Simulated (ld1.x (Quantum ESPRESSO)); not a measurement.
# Before and after: TM potential for americium

| Item | Value |
| --- | --- |
| Element | americium |
| Generator | ld1.x (Quantum ESPRESSO) 7.5 |
| Type | norm-conserving Troullier–Martins (Kleinman–Bylander form) |
| Functional | LDA (PZ) |
| Relativity | scalar-relativistic |
| Frozen core | [Xe] 4f14 5d10 |
| Valence charge | 17 |
| Reference configuration | 5f7 6s2 6p6 6d0.5 7s1.5 7p0 |
| Partial waves | 6p (bound): rc 1.80 bohr; 6d (bound): rc 4.20 bohr; 5f (bound): rc 0.95 bohr; 6s (bound): rc 1.45 bohr |
| Local potential | the s channel |
| Core correction | none |

Occupied shells without a wave of their own: 7s. They enter only through the test configuration that unscreens the potential.

Change: wave 6s (bound): rc 1.45 bohr becomes 6s (bound): rc 1.30 bohr.

Cutoffs: the cutoffs (Ry, on a coarse ladder) from which the occupation-weighted sum of valence levels, in a spherical-Bessel basis at the reference potential, stays within 10 and 1 mRy of its value at 400 Ry; they do not see the model core or the augmentation charge, which bear on the density cutoff. Errors are all-electron minus pseudo energies relative to the spin-unpolarised reference configuration.

**Question.** What does the change do?

**Answer.** The potential gets neither clearly harder nor softer (200 Ry and 260 Ry → 200 Ry and 260 Ry); of the 8 tests that both files solve, the error grows in 1 and shrinks in 0 by more than 15 % and 0.3 meV (median size 132.4 → 148.4 meV); the range in which the s phases agree narrows (upper end 1.1 → -0.4); neither file shows a bound ghost at the reference potential, the only one tested.

| quantity | base | changed |
| --- | --- | --- |
| cutoff, loose | 200 Ry | 200 Ry |
| cutoff, tight | 260 Ry | 260 Ry |
| bound ghosts | none | none |
| largest miss of a reference level, eV | 0.05 | 0.06 |
| tests counted (converged, no solver errors) | 8 of 9 | 8 of 9 |
| error for 5f7 6s2 6p6 6d0 7s2 7p0, meV [ΔE -1.37 eV] | +29 | +33 |
| error for 5f7 6s2 6p6 6d0 7s1 7p0, meV [ΔE 5.28 eV] | -41 | -46 |
| error for 5f7 6s2 6p6 6d0 7s0 7p0, meV [ΔE 17.42 eV] | -155 | -176 |
| error for 5f7 6s2 6p5 6d0 7s2 7p0, meV [ΔE 26.32 eV] | +4.8 | +12 |
| error for 5f8 6s2 6p6 6d0 7s0 7p0, meV [ΔE 6.93 eV] | -162 | -172 |
| error for 5f7 6s2 6p6 6d1 7s0 7p0, meV [ΔE 7.69 eV] | -110 | -124 |
| error for 5f7 6s2 6p6 6d0.5 7s1.5 7p0 (spin-polarised), meV [ΔE -6.04 eV] | +6274 | +6271 |
| error for 5f7 6s2 6p6 6d0 7s2 7p0 (spin-polarised), meV [ΔE -7.06 eV] | +6248 | +6247 |
| s: phases at 4.55 bohr within 0.05 rad from the reference energy up to (Ry; the scan ends near 5) | 1.1 | -0.4 |
| p: phases at 4.55 bohr within 0.05 rad from the reference energy up to (Ry; the scan ends near 5) | n/a | n/a |
| d: phases at 4.55 bohr within 0.05 rad from the reference energy up to (Ry; the scan ends near 5) | 0.8 | 0.8 |
| f: phases at 4.55 bohr within 0.05 rad from the reference energy up to (Ry; the scan ends near 5) | 2.5 | 2.6 |

Base: Tests not counted: 5f7 6s2 6p6 6d0 7s1 7p1 (solver errors, printed error -2188 eV). These tests converged, but a pseudo level misses the all-electron one widely, so the file describes the atom poorly there or has found another state: 5f8 6s2 6p6 6d0 7s0 7p0: empty 7p by 2.7 eV. Changed file: Tests not counted: 5f7 6s2 6p6 6d0 7s1 7p1 (pseudo-atom not self-consistent, printed error -2200 eV). These tests converged, but a pseudo level misses the all-electron one widely, so the file describes the atom poorly there or has found another state: 5f8 6s2 6p6 6d0 7s0 7p0: empty 7p by 2.7 eV.

The phases are scanned on a grid, which can step over a narrow ghost, so a range of agreement may be shorter than given.

Cost: of two timed runs behind this, the shorter took 4.6 s of wall time and the longer 6.1 s, on one thread (processor not recorded).
